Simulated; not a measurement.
Coulomb parameter of the 6d shell of the hassium ion Hs+ in the model configuration [Rn] 5f14 6d4 7s2 7p1, as a second difference U = [E(n + 0.5) + E(n - 0.5) - 2 E(n)] / (0.5)^2 with all orbitals relaxed. "Bare": the charge of the atom changes with n. "Screened": the 7p shell takes up the change at fixed total charge, which measures U(6d,6d) + U(7p,7p) - 2 U(6d,7p). Calculated with a radial shooting solver on a logarithmic mesh with Libxc functionals: scalar-relativistic Kohn-Sham, BLYP, spin-unpolarised, spherical densities, finite nucleus; Fermi nuclear charge, rms radius 5.97 fm (estimated from 0.836 A^(1/3) + 0.57 fm).

| case | configuration | E - E(n) (eV) |
|---|---|---|
| start | [Rn] 5f14 6d4 7s2 7p1 | 0.000 |
| bare +0.5 | [Rn] 5f14 6d4.5 7s2 7p1 | -7.225 |
| bare -0.5 | [Rn] 5f14 6d3.5 7s2 7p1 | 9.664 |
| screened +0.5 | [Rn] 5f14 6d4.5 7s2 7p0.5 | -4.021 |
| screened -0.5 | [Rn] 5f14 6d3.5 7s2 7p1.5 | 4.454 |

U(bare) = 9.754 eV, U(screened by 7p) = 1.731 eV, against the Slater integral F0(6d,6d) = 13.021 eV with frozen orbitals.

Timing: 5 timed runs behind this took 0.17 to 0.19 s of wall time each (median 0.17 s), on one thread (processor not recorded).
